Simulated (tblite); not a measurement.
C3H6F3P.
SMILES: `CP(C)C(F)(F)F`

All values are computed: GFN2-xTB (tblite) harmonic vibrations without scaling, gas phase. Against measured fundamentals such values can be off by several per cent, at times by over 20.

Harmonic wavenumbers (cm⁻¹): 54.2, 136.2, 176.1, 176.7, 197.1, 244.0, 288.8, 315.5, 409.2, 472.1, 474.2, 664.8, 720.3, 754.7, 829.1, 868.3, 903.7, 945.6, 1038.1, 1057.6, 1092.9, 1317.9, 1323.7, 1421.3, 1432.4, 1439.1, 1446.6, 2992.5, 2996.4, 3012.3, 3015.5, 3021.1, 3023.2.

A = 2918, B = 1854, C = 1573 MHz; mass 130.016 u (most abundant isotopes); point group Cs, symmetry number 1.

Question: What is the zero-point energy?

Answer: ½Σν̃ = 19131 cm⁻¹ = 54.70 kcal/mol.

Question: What is S at 298.15 K and 1 bar for an ideal gas of classical rigid rotors and harmonic oscillators?

Answer: Translation 40.53, rotation 28.03, vibration 23.19: S = 91.7 cal/(mol K).

Question: And Cp and H(298.15 K) − H(0)?

Answer: Cp = 32.71 cal/(mol K), of which vibrations give 24.76 (their classical limit is 33 R = 65.6); H(298.15 K) − H(0) = 6.18 kcal/mol without the zero-point energy, 3.81 from vibrations.

Question: Blend soft modes into free rotors: weight 1/[1 + (100 cm⁻¹/ν̃)⁴] for the oscillator and the rest for a rotor with moment μB/(μ + B), μ = h/(8π²ν), B = 10⁻⁴⁴ kg m². What vibrational entropy results?

Answer: 22.03 cal/(mol K) in place of 23.19, which changes −T·S at 298.15 K by +0.35 kcal/mol.

Question: Which modes carry the vibrational entropy at 298.15 K?

Answer: 54.2 cm⁻¹: 4.66; 136.2 cm⁻¹: 2.86; 176.1 cm⁻¹: 2.37; 176.7 cm⁻¹: 2.36; 197.1 cm⁻¹: 2.16; 244.0 cm⁻¹: 1.77 cal/(mol K); the other 27 give 7.01 together.

Hindered rotation and anharmonicity are outside this model.

Conformer computed: `[CH3:1][P:2]([CH3:3])[C:4]([F:5])([F:6])[F:7]`: C1–P2–C4–F5 -50°.
